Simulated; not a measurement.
Rf15+, 89 electrons, occupied as [Xe] 4f14 5d10 5f(5/2: 6, 7/2: 2) 6s1 6p(1/2: 2, 3/2: 0) (not the ground configuration).

Method: Dirac Kohn-Sham, PBE, spin-unpolarised, spherical densities, finite nucleus; Fermi nuclear charge, rms radius 5.95 fm (estimated from 0.836 A^(1/3) + 0.57 fm); computed with a radial shooting solver on a logarithmic mesh with Libxc functionals.

Energy parts (hartree):
part                        energy
total                  -38642.3241
kinetic                 51286.7748
electron-nucleus      -102470.3933
Hartree                 13134.9622
exchange-correlation     -593.6677

Orbitals (lengths in bohr, moments of r in powers of bohr):
orbital,occ.,eigenvalue (hartree),<r^4>
1s1/2,2,-5785.075,9.894e-08
2s1/2,2,-1143.781,0.00001250
2p1/2,2,-1110.360,6.793e-06
2p3/2,4,-846.0778,0.00001646
3s1/2,2,-307.7207,0.0004450
3p1/2,2,-291.8623,0.0003663
3p3/2,4,-229.0498,0.0006943
3d3/2,4,-204.1750,0.0004253
3d5/2,6,-192.5074,0.0005048
4s1/2,2,-91.73392,0.008517
4p1/2,2,-84.20889,0.008366
4p3/2,4,-66.83014,0.01462
4d3/2,4,-55.01829,0.01429
4d5/2,6,-52.00798,0.01648
4f5/2,6,-36.46339,0.01450
4f7/2,8,-35.60616,0.01549
5s1/2,2,-29.79285,0.1295
5p1/2,2,-26.57436,0.1450
5p3/2,4,-21.81048,0.2478
5d3/2,4,-17.04753,0.3360
5d5/2,6,-16.32014,0.3849
6s1/2,1,-12.20754,1.767
6p1/2,2,-10.98333,2.174
5f5/2,6,-10.73160,0.7520
5f7/2,2,-10.57916,0.7973
6p3/2,0,-9.68311,3.428

The highest occupied level is 5f7/2 at -287.87 eV. Summed over all electrons, <r^2> = 20.64 bohr^2, which gives a Langevin (diamagnetic) susceptibility term of -16.3 x 10^-6 cm^3/mol.

The run behind this took 0.26 s (wall time) on one thread (processor not recorded).
